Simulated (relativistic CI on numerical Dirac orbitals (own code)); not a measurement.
Method of calculation: Dirac-Coulomb-Breit CI, separate exchange-only KLI orbitals for each configuration, model QED, unscaled Slater integrals (own radial code, finite nucleus).

Configurations in the expansion (outside the closed core 1s2): 2s2 2p2, 2s 2p3, 2p4, 2s2 2p 3s, 2s2 2p 3p, 2s2 2p 3d, 2p3 3s, 2p3 3p, 2s 2p2 3s, 2p3 3d, 2s 2p2 3p, 2s2 2p 4s, 2s2 2p 4p, 2s 2p2 3d, 2s2 3s2, 2s2 2p 4d, 2s2 2p 4f, 2s2 3s 3p, 2s2 3s 3d, 2s2 2p 5s, 2s2 3p2, 2s2 2p 5p, 2s2 2p 5d, 2s2 2p 5f, 2s2 2p 5g, 2s2 3p 3d, 2s2 3d2, 2s 2p 3s2, 2s 2p2 4s, 2s 2p2 4p, 2s 2p 3s 3p, 2s 2p2 4d, 2s 2p2 4f, 2s 2p 3s 3d, 2s 2p 3p2, 2s 2p 3p 3d. Levels of other configurations are missing.

At this charge energies of transitions that change n are usually good to better than 1 %, and those within a shell (Δn = 0) to a few per cent.

Outline of the computed level scheme of Mt CIV. Lowest level of each configuration: 2s2 2p2 3P_0 at 0.0 eV; 2s 2p3 3P°_2 at 10204.0 eV; 2p4 3P_2 at 20644.0 eV; 2s2 2p 3s 3P°_0 at 28117.3 eV; 2s2 2p 3p 3D_1 at 28265.1 eV; 2s 2p2 3s 5P_1 at 28652.1 eV; 2s 2p2 3p 3P°_1 at 28822.4 eV; 2s2 2p 3d 3F°_2 at 31262.2 eV; 2s 2p2 3d 3D_1 at 31803.3 eV.

Some strong electric-dipole decays among the lowest 41 levels: 2s2 2p 3d 3D°_1 → 2s2 2p2 3P_0 (1.1e+16 s⁻¹); 2s 2p2 3d 3D_3 → 2s 2p3 3P°_2 (7.6e+15 s⁻¹); 2s2 2p 3d 3F°_3 → 2s2 2p2 1D_2 (7.6e+15 s⁻¹); 2s2 2p 3d 3P°_2 → 2s2 2p2 3P_1 (6.8e+15 s⁻¹); 2s 2p2 3d 3D_2 → 2s 2p3 1P°_1 (6.8e+15 s⁻¹); 2s 2p2 3p 3P°_1 → 2s2 2p2 3P_0 (3.4e+15 s⁻¹); 2s2 2p 3s 3P°_0 → 2s2 2p2 3P_1 (1.9e+15 s⁻¹); 2s 2p2 3s 3P_0 → 2s 2p3 1P°_1 (1.9e+15 s⁻¹).

LS names give the leading component of a level, which can be under half, so a name can repeat, a term be missing and a line seem to break the LS rules.

Run time: the run behind this took 3.9 s of wall time on one thread (processor not recorded).
